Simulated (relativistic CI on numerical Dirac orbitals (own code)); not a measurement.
## Ra⁷⁰⁺: sensitivity of the levels to the model

Base calculation: Dirac-Coulomb-Breit CI, orbitals from a KLI potential per configuration, QED by a radiative potential, unscaled Slater integrals.

CI space (outside the closed core [Ne]): 3s2.3p6, 3s2.3p5.3d, 3s.3p6.3d, 3s2.3p5.4s, 3s2.3p5.4p, 3s2.3p5.4d, 3s2.3p5.4f, 3s.3p6.4s, 3p6.3d.4p, 3s.3p6.4p, 3s.3p6.4d, 3s.3p6.4f, 3s2.3p5.5s, 3s2.3p5.5p, 3s2.3p5.5d, 3s2.3p5.5f, 3s2.3p5.5g, 3s.3p6.5s, 3s.3p6.5p, 3s2.3p5.6s, 3s.3p6.5d, 3s2.3p5.6p, 3p6.3d2, 3p5.3d3, 3p5.3d2.4s, 3p5.3d2.4p, 3p5.3d2.4d, 3p5.3d2.4f, 3p6.3d.4s, 3p5.3d.4s2, 3p5.3d.4s.4p, 3p5.3d.4s.4d, 3p5.3d.4s.4f. Double excitations out of closed p, d and f shells are left out; levels of such configurations are missing from the list, as are those of other unlisted configurations, and high levels can miss mixing partners. These lack a partner that the ground configuration has and come out too high: 3s2.3p5.5s, 3s2.3p5.5p, 3s2.3p5.5d, 3s2.3p5.5f, 3s2.3p5.5g.

The lowest level and the first level of each name with at least 55 % of one term (blank where a level has no safe partner in the second run):

```
           Level  Base (eV)  Shift (eV)
    3s2.3p6 1S_0       0.00        0.00
3s2.3p5.3d 3P°_0     297.97       -0.44
3s2.3p5.3d 3P°_1     313.39       -0.44
3s2.3p5.3d 3F°_4     482.51       -0.31
3s2.3p5.3d 3D°_3     503.76       -0.45
3s2.3p5.3d 1P°_1     540.90       -0.44
3s2.3p5.3d 3F°_2    1118.84       -0.34
  3s.3p6.3d 3D_1    1410.61       -0.02
  3s.3p6.3d 3D_2    1419.73       -0.02
  3s.3p6.3d 3D_3    1585.62       -0.05
  3s.3p6.3d 1D_2    1603.53       +0.03
    3p6.3d2 3F_2    2841.82       +0.57
    3p6.3d2 3P_0    2873.94       +0.41
    3p6.3d2 3F_3    3011.82       +0.73
```

At this charge energies of transitions that change n are usually good to better than 1 %, and those within a shell (Δn = 0) to a few per cent.

Q: One thing was changed in a second run, which moved the levels as shown. Which?
A. Breit term removed
B. P86 correlation estimate
C. configuration mixing switched off
D. QED terms removed

A: C. Configuration mixing switched off. Without mixing, levels that were pushed by configurations of the same parity and J return to their single-configuration places.

LS names give the leading component of a level, which can be under half, so a name can repeat, a term be missing and a line seem to break the LS rules.

Of two timed runs behind this, the shorter took 3.7 s of wall time and the longer 3.8 s, on one thread of AMD EPYC 7R43 (Zen 3). The hosts were shared with other jobs.
